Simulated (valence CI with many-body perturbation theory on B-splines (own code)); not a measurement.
# Rg CV: electric-dipole lines

Method: relativistic CI+MBPT: five valence electrons over a frozen Dirac-Fock core [He], a basis of 9 s, 9 p, 8 d, 6 f, 3 g, 1 h functions for each j, with the one-electron correlation potential Σ1 (screened to all orders), the two-electron term Σ2, the three-electron term Σ3, Breit, model QED; selected single and double excitations, second order for the rest (own B-spline code, finite nucleus).

No measured spectrum was set against this ion. As an estimate, large intervals hold to a few tenths of a per cent, small ones and those within an open d or f shell to about a per cent. Among the levels kept, up to 1800 cm⁻¹ of a level comes from second order outside the variational space, and about a tenth of that is noise between levels of different J, which matters for small intervals. The start configuration was taken from a lighter ion of the sequence.

Lines 51 to 100 of 300 in falling wavelength, among levels below 2462.8 Ry, chosen from the strongest by gf and those to the six lowest levels. Wavelengths and rates use the calculated energies. Electric multipoles are in the length gauge, E1 and E2 with the static RPA response of the core. Weak lines are less certain than strong ones. Lines between different terms over intervals too small for the method are left out, as are lines whose strength nearly cancels. The highest levels of a list are the least certain.

Levels are named by their leading jj configuration (3d3/2^4 stands for four electrons in 3d with j = 3/2), which in mixed levels can hold well under half, so a name can repeat and another be missing. Letters in brackets count levels of one name in rising energy.

| λ vac (nm) | Upper | Lower | A (s⁻¹) | S (a.u.) with core polarisation | S without |
| --- | --- | --- | --- | --- | --- |
| 0.3776 | (2s 2p1/2^2 2p3/2 3d3/2) J=7/2 | (2s 2p1/2^2 2p3/2 3p1/2) J=5/2 | 9.49e+13 | 2.02e-02 | 2.02e-02 |
| 0.3776 | (2s^2 2p1/2 2p3/2 3p3/2) J=3/2 [a] | (2s^2 2p1/2 2p3/2 3s) J=3/2 [b] | 7.91e+13 | 8.40e-03 | 8.40e-03 |
| 0.3772 | (2s^2 2p1/2 2p3/2 3d3/2) J=5/2 [a] | (2s^2 2p1/2 2p3/2 3p1/2) J=5/2 | 2.60e+13 | 4.13e-03 | 4.13e-03 |
| 0.3770 | (2s 2p1/2^2 2p3/2 3d3/2) J=3/2 | (2s 2p1/2^2 2p3/2 3p1/2) J=5/2 | 1.96e+13 | 2.07e-03 | 2.07e-03 |
| 0.3768 | (2s^2 2p1/2 2p3/2 3p3/2) J=1/2 [a] | (2s^2 2p1/2 2p3/2 3s) J=1/2 | 7.88e+13 | 4.16e-03 | 4.16e-03 |
| 0.3767 | (2s 2p1/2^2 2p3/2 3p3/2) J=5/2 [a] | (2s 2p1/2^2 2p3/2 3s) J=3/2 [a] | 4.85e+13 | 7.67e-03 | 7.67e-03 |
| 0.3767 | (2s^2 2p1/2 2p3/2 3d3/2) J=5/2 [a] | (2s^2 2p1/2 2p3/2 3p1/2) J=3/2 [a] | 6.91e+13 | 1.09e-02 | 1.09e-02 |
| 0.3766 | (2s^2 2p1/2 2p3/2 3p3/2) J=3/2 [a] | (2s^2 2p1/2 2p3/2 3s) J=1/2 | 2.52e+13 | 2.66e-03 | 2.66e-03 |
| 0.3764 | (2s^2 2p1/2 2p3/2 3p3/2) J=5/2 [a] | (2s^2 2p1/2 2p3/2 3s) J=5/2 | 5.88e+12 | 9.29e-04 | 9.29e-04 |
| 0.3762 | (2s 2p1/2^2 2p3/2 3d3/2) J=1/2 | (2s 2p1/2^2 2p3/2 3p1/2) J=3/2 [a] | 9.69e+13 | 5.09e-03 | 5.09e-03 |
| 0.3761 | (2s^2 2p1/2 2p3/2 3d3/2) J=3/2 [a] | (2s^2 2p1/2 2p3/2 3p1/2) J=3/2 [a] | 3.25e+13 | 3.41e-03 | 3.41e-03 |
| 0.3759 | (2s^2 2p1/2 2p3/2 3d3/2) J=3/2 [a] | (2s^2 2p1/2 2p3/2 3p1/2) J=1/2 | 5.34e+13 | 5.60e-03 | 5.60e-03 |
| 0.3758 | (2s^2 2p1/2 2p3/2 3p3/2) J=7/2 | (2s^2 2p1/2 2p3/2 3s) J=5/2 | 1.31e+14 | 2.75e-02 | 2.75e-02 |
| 0.3757 | (2s^2 2p1/2 2p3/2 3d3/2) J=7/2 | (2s^2 2p1/2 2p3/2 3p1/2) J=5/2 | 9.60e+13 | 2.01e-02 | 2.01e-02 |
| 0.3757 | (2s^2 2p1/2 2p3/2 3p3/2) J=3/2 [a] | (2s^2 2p1/2 2p3/2 3s) J=5/2 | 1.74e+13 | 1.82e-03 | 1.82e-03 |
| 0.3754 | (2s 2p1/2^2 2p3/2 3p3/2) J=7/2 | (2s 2p1/2^2 2p3/2 3s) J=5/2 | 1.32e+14 | 2.75e-02 | 2.75e-02 |
| 0.3753 | (2s^2 2p1/2 2p3/2 3p3/2) J=5/2 [a] | (2s^2 2p1/2 2p3/2 3s) J=3/2 [a] | 1.27e+14 | 1.99e-02 | 1.99e-02 |
| 0.3752 | (2s 2p1/2^2 2p3/2 3p3/2) J=1/2 [a] | (2s 2p1/2^2 2p3/2 3s) J=3/2 [a] | 9.61e+13 | 5.01e-03 | 5.01e-03 |
| 0.3749 | (2s 2p1/2^2 2p3/2 3p3/2) J=3/2 [b] | (2s 2p1/2^2 2p3/2 3s) J=3/2 [b] | 5.57e+13 | 5.80e-03 | 5.80e-03 |
| 0.3748 | (2s^2 2p1/2 2p3/2 3p3/2) J=1/2 [a] | (2s^2 2p1/2 2p3/2 3s) J=3/2 [a] | 1.89e+13 | 9.85e-04 | 9.85e-04 |
| 0.3746 | (2s^2 2p1/2 2p3/2 3p3/2) J=3/2 [a] | (2s^2 2p1/2 2p3/2 3s) J=3/2 [a] | 8.43e+12 | 8.75e-04 | 8.75e-04 |
| 0.3739 | (2s^2 2p1/2 2p3/2 3d3/2) J=1/2 [a] | (2s^2 2p1/2 2p3/2 3p1/2) J=1/2 | 8.63e+13 | 4.45e-03 | 4.45e-03 |
| 0.3739 | (2s 2p1/2^2 2p3/2 3p3/2) J=1/2 [b] | (2s 2p1/2^2 2p3/2 3s) J=3/2 [b] | 6.40e+12 | 3.30e-04 | 3.30e-04 |
| 0.3735 | (2s^2 2p1/2 2p3/2 3d3/2) J=5/2 [b] | (2s^2 2p1/2 2p3/2 3p1/2) J=5/2 | 2.56e+13 | 3.96e-03 | 3.96e-03 |
| 0.3734 | (2s^2 2p1/2^2 3p3/2) J=3/2 | (2s^2 2p1/2^2 3s) J=1/2 | 1.35e+14 | 1.39e-02 | 1.39e-02 |
| 0.3730 | (2s^2 2p1/2 2p3/2 3d3/2) J=5/2 [b] | (2s^2 2p1/2 2p3/2 3p1/2) J=3/2 [a] | 1.02e+13 | 1.57e-03 | 1.57e-03 |
| 0.3728 | (2s^2 2p1/2 2p3/2 3d3/2) J=3/2 [b] | (2s^2 2p1/2 2p3/2 3p1/2) J=5/2 | 2.02e+13 | 2.07e-03 | 2.07e-03 |
| 0.3727 | (2s 2p1/2^2 2p3/2 3p3/2) J=3/2 [a] | (2s 2p1/2^2 2p3/2 3s) J=5/2 | 2.67e+13 | 2.73e-03 | 2.73e-03 |
| 0.3724 | (2s^2 2p1/2 2p3/2 3d3/2) J=3/2 [b] | (2s^2 2p1/2 2p3/2 3p1/2) J=3/2 [a] | 2.18e+13 | 2.22e-03 | 2.22e-03 |
| 0.3719 | (2s 2p1/2^2 2p3/2 3p3/2) J=3/2 [b] | (2s 2p1/2^2 2p3/2 3s) J=1/2 | 6.96e+13 | 7.07e-03 | 7.07e-03 |
| 0.3718 | (2s^2 2p1/2 2p3/2 3p3/2) J=3/2 [b] | (2s^2 2p1/2 2p3/2 3s) J=3/2 [b] | 2.43e+13 | 2.46e-03 | 2.46e-03 |
| 0.3714 | (2s^2 2p1/2 2p3/2 3p3/2) J=5/2 [b] | (2s^2 2p1/2 2p3/2 3s) J=3/2 [b] | 6.69e+13 | 1.02e-02 | 1.02e-02 |
| 0.3710 | (2s 2p1/2^2 2p3/2 3p3/2) J=1/2 [b] | (2s 2p1/2^2 2p3/2 3s) J=1/2 | 1.07e+14 | 5.37e-03 | 5.37e-03 |
| 0.3709 | (2s^2 2p1/2 2p3/2 3p3/2) J=3/2 [b] | (2s^2 2p1/2 2p3/2 3s) J=1/2 | 5.04e+13 | 5.08e-03 | 5.08e-03 |
| 0.3701 | (2s^2 2p1/2 2p3/2 3d3/2) J=1/2 [b] | (2s^2 2p1/2 2p3/2 3p1/2) J=3/2 [a] | 3.51e+13 | 1.76e-03 | 1.76e-03 |
| 0.3700 | (2s^2 2p1/2 2p3/2 3p3/2) J=3/2 [b] | (2s^2 2p1/2 2p3/2 3s) J=5/2 | 9.83e+12 | 9.82e-04 | 9.83e-04 |
| 0.3699 | (2s^2 2p1/2 2p3/2 3d5/2) J=3/2 | (2s 2p1/2^2 2p3/2 3s) J=3/2 [b] | 3.45e+12 | 3.45e-04 | 3.45e-04 |
| 0.3696 | (2s^2 2p1/2 2p3/2 3p3/2) J=5/2 [b] | (2s^2 2p1/2 2p3/2 3s) J=5/2 | 6.77e+13 | 1.01e-02 | 1.01e-02 |
| 0.3692 | (2s 2p1/2^2 2p3/2 3p3/2) J=5/2 [a] | (2s 2p1/2^2 2p3/2 3s) J=5/2 | 7.37e+13 | 1.10e-02 | 1.10e-02 |
| 0.3689 | (2s^2 2p1/2 2p3/2 3p3/2) J=3/2 [b] | (2s^2 2p1/2 2p3/2 3s) J=3/2 [a] | 5.46e+13 | 5.42e-03 | 5.42e-03 |
| 0.3689 | (2s 2p1/2^2 2p3/2 3p3/2) J=3/2 [a] | (2s^2 2p1/2^2 4p3/2) J=3/2 | 7.04e+12 | 6.98e-04 | 6.98e-04 |
| 0.3686 | (2s^2 2p1/2 2p3/2 3p3/2) J=5/2 [b] | (2s^2 2p1/2 2p3/2 3s) J=3/2 [a] | 3.44e+12 | 5.10e-04 | 5.10e-04 |
| 0.3670 | (2s^2 2p1/2 2p3/2 3d5/2) J=3/2 | (2s 2p1/2^2 2p3/2 3s) J=1/2 | 4.76e+12 | 4.65e-04 | 4.65e-04 |
| 0.3660 | (2s^2 2p1/2 2p3/2 3p3/2) J=1/2 [b] | (2s^2 2p1/2 2p3/2 3s) J=3/2 [b] | 1.03e+14 | 4.98e-03 | 4.98e-03 |
| 0.3655 | (2s 2p1/2^2 2p3/2 3p3/2) J=5/2 [a] | (2s^2 2p1/2^2 4p3/2) J=3/2 | 4.36e+12 | 6.31e-04 | 6.31e-04 |
| 0.3651 | (2s^2 2p1/2 2p3/2 3p3/2) J=1/2 [b] | (2s^2 2p1/2 2p3/2 3s) J=1/2 | 4.08e+13 | 1.96e-03 | 1.96e-03 |
| 0.3641 | (2s 2p1/2^2 2p3/2 3p3/2) J=1/2 [a] | (2s^2 2p1/2^2 4p3/2) J=3/2 | 7.90e+12 | 3.76e-04 | 3.76e-04 |
| 0.3629 | (2s 2p1/2^2 2p3/2 3p3/2) J=5/2 [b] | (2s 2p1/2^2 2p3/2 3s) J=3/2 [a] | 1.44e+13 | 2.03e-03 | 2.03e-03 |
| 0.3587 | (2s 2p1/2^2 2p3/2 3p3/2) J=1/2 [b] | (2s 2p1/2^2 2p3/2 3s) J=3/2 [a] | 2.08e+13 | 9.46e-04 | 9.46e-04 |
| 0.2932 | (2s^2 2p1/2^2 5s) J=1/2 | (2s^2 2p1/2^2 4p1/2) J=1/2 | 4.16e+13 | 1.03e-03 | 1.03e-03 |

Time and hardware: the calculation behind this took 2.4 min (wall time) on one thread of Arm Neoverse V2. The host was shared, so the time is rough.
